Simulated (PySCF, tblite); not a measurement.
Isomers of C5H13FSi. Computed with GFN2-xTB (tblite): harmonic, unscaled wavenumbers at the GFN2-xTB geometry, gas phase. The method is semi-empirical: single wavenumbers can be off by several per cent or more. Modes of hydrogen on silicon can be 10 to 20 % off. One conformer each.

Electronic energies: PBE0/pcSseg-1 single points on the GFN2-xTB geometries (PySCF, gas phase).

```tsv
SMILES	electronic energy, lowest = 0 (kcal/mol)
CCC(C)(C)[SiH2]F	2.5
CC[SiH](CC)CF	38.2
C[SiH2]CC(C)(C)F	28.1
CC(C)CC[SiH2]F	0.0
CCC[C@@H]([SiH3])CF	46.0
C[SiH2]CC[C@H](C)F	30.6
```

Problem. How do GFN2-xTB zero-point energies change the relative energies?

Solution. 
```
             SMILES  ZPE (kcal/mol)  of it from modes above 1550 cm⁻¹  electronic (kcal/mol)  with ZPE, lowest = 0 (kcal/mol)  lowest mode (cm⁻¹)  rings
     CC(C)CC[SiH2]F           105.5                              53.8                    0.0                              0.0                  49      0
   CCC(C)(C)[SiH2]F           105.3                              54.0                    2.5                              2.3                  47      0
   C[SiH2]CC(C)(C)F           103.4                              54.1                   28.1                             26.0                  41      0
 C[SiH2]CC[C@H](C)F           103.9                              53.6                   30.6                             28.9                  38      0
      CC[SiH](CC)CF           105.3                              54.6                   38.2                             38.0                  41      0
CCC[C@@H]([SiH3])CF           103.5                              52.3                   46.0                             44.0                  53      0
```

The zero-point energies span 2.1 kcal/mol, from `C[SiH2]CC(C)(C)F` to `CC(C)CC[SiH2]F`. The order is unchanged.

Problem. And how do the electronic energies of GFN2-xTB itself compare?

Solution. `CC(C)CC[SiH2]F` 0.0; `CCC(C)(C)[SiH2]F` 1.2; `C[SiH2]CC(C)(C)F` 42.5; `C[SiH2]CC[C@H](C)F` 46.4; `CC[SiH](CC)CF` 59.2; `CCC[C@@H]([SiH3])CF` 43.5 kcal/mol, lowest = 0. Against the energies above, taken from the same isomer `CC(C)CC[SiH2]F`, the largest difference is 21.0 kcal/mol.

Problem. What do entropy and thermal enthalpy add at 298.15 K and 1 bar (rigid rotor, harmonic oscillator, one conformer each)?

Solution. 
```tsv
SMILES	point group	symmetry number	S (cal/(mol K))	H − H(0) (kcal/mol)	ZPE + H − H(0) − TS (kcal/mol)
CC(C)CC[SiH2]F	C1	1	98.0	6.89	83.2
CCC(C)(C)[SiH2]F	C1	1	97.1	7.00	83.4
C[SiH2]CC(C)(C)F	C1	1	100.2	7.29	80.8
C[SiH2]CC[C@H](C)F	C1	1	101.9	7.27	80.7
CC[SiH](CC)CF	C1	1	104.1	7.48	81.7
CCC[C@@H]([SiH3])CF	C1	1	99.3	7.01	80.9
```

Wall time of the runs with 20 atoms in the input: PBE0/pcSseg-1 NMR shielding in PySCF (6 runs), 34 to 71 s each. They ran on one thread of Arm Neoverse N1 or Arm Neoverse V1. Each time covers all that its run computed. The hosts were shared with other jobs, which can slow a run.
